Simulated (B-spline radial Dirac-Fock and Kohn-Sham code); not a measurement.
L1 emission of Lr⁵⁺

System: the Lr⁵⁺ ion, configuration 1s2 2s2 2p6 3s2 3p6 3d10 4s2 4p6 4d10 4f14 5s2 5p6 5d10 5f12 6s2 6p6.

Input of the calculation (task.json; shells as n, l, electrons):

```json
{"items": [{
  "Z": 103,
  "q": 5,
  "cfg": [[1, 0, 2], [2, 0, 2], [2, 1, 6], [3, 0, 2], [3, 1, 6], [3, 2, 10], [4, 0, 2], [4, 1, 6], [4, 2, 10], [4, 3, 14], [5, 0, 2], [5, 1, 6], [5, 2, 10], [5, 3, 12], [6, 0, 2], [6, 1, 6]],
  "A": 266,
  "rrms": 5.9465,
  "do": ["binding", "quiet", "decay"],
  "holes": ["K", "L1", "L2", "L3", "M1", "M2", "M3", "M4", "M5", "N1", "N2", "N3", "N4", "N5", "N6", "N7"]
}]}
```

Run with: `python xray_run.py task.json out`

Method: independent-particle rates on relativistic LDA orbitals of the hole state (multipoles up to L = 3, Coulomb Auger matrix elements, transition energies from Dirac-Fock). Computed with a B-spline atomic structure program.

```
       line  multipole  energy (eV)  rate (s⁻¹)  share (%)
      L1-L3         E1       7734.2    7.10e+14       10.5
Lβ4 (L1-M2)         E1      22609.8    2.49e+15       36.8
Lβ3 (L1-M3)         E1      24221.0    1.51e+15       22.3
      L1-M4         E2      24913.1    1.46e+14       2.16
      L1-M5         E2      25211.9    2.15e+14       3.18
Lγ2 (L1-N2)         E1      28118.9    6.92e+14       10.2
Lγ3 (L1-N3)         E1      28565.6    5.21e+14       7.69
      L1-N4         E2      28896.7    2.71e+13      0.401
      L1-N5         E2      28974.6    4.39e+13      0.648
      L1-N7         E3            –    8.60e+11     0.0127
      L1-O2         E1      29663.5    1.89e+14       2.79
Lγ4 (L1-O3)         E1      29780.4    1.46e+14       2.16
      L1-O4         E2      29914.9    5.77e+12     0.0852
      L1-O5         E2      29932.5    9.45e+12      0.140
      L1-P2         E1      30056.1    3.70e+13      0.546
      L1-P3         E1      30078.6    2.69e+13      0.398
```

The listed lines hold 100.0 % of the radiative rate. A dash stands for an energy that rests on an unreliable hole state. The radiative width is 4.46 eV in the length form and 4.50 eV in the velocity form; the two differ because the transition energies are not eigenvalue differences of the potential that gave the orbitals.
